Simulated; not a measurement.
Starting geometry of a relaxation: CH4Cl2Si2, drawn as [SiH3]C=[Si](Cl)Cl.

```xyz
9

Si    -1.4101    -0.2720     0.1692
Cl     1.8248    -0.7586     1.8844
Cl     3.3000     0.9328    -0.9572
Si     1.6084     0.1928     0.0293
C      0.0993     0.3680    -0.6727
H     -1.2832    -1.7241     0.3629
H     -2.5906     0.0127    -0.6595
H     -1.5564     0.3851     1.4765
H      0.0078     0.8632    -1.6329
```
Charge 0, spin multiplicity 1.

Question: Where does a relaxation with PBE0/def2-TZVP, restricted as run take it?

Answer: After 9 energy evaluations the energy has fallen by 5.44 kcal/mol and the intended bonds are there. The end point (Cs): first-order saddle, 112i cm⁻¹. The lowest imaginary mode moves mainly H7, H8, H6. The symmetry of the start probably held the run here.
Displaced along the imaginary mode, the structure relaxes by a further 1.25 kcal/mol and now the bonds are those of the previous point (now against before: another conformation, H–Si–C–Si torsions 0/120° against 60/180°). The end point (Cs): minimum.

Final geometry:
```xyz
9

Si    -1.4517    -0.3290     0.1346
Cl     1.9758     0.1044     2.0280
Cl     3.3294     0.8329    -0.8883
Si     1.6169     0.3287     0.0571
C      0.1212     0.1286    -0.6973
H     -2.0050    -1.5995    -0.4116
H     -2.4916     0.7205    -0.0552
H     -1.2198    -0.5043     1.5926
H      0.1279     0.2937    -1.7725
```

Another start of this set ends 6.47 kcal/mol lower at this level ([SiH2]=C[SiH](Cl)Cl; Cs). Bonds are judged by distance (1.2 times the sum of covalent radii, 1.32 for bridging hydrogen, 1.5 where pieces are held stiffly; atoms across a flat four-ring of two O, N, S or halogen bridges, and doubly bridged s-block atoms, are not joined).
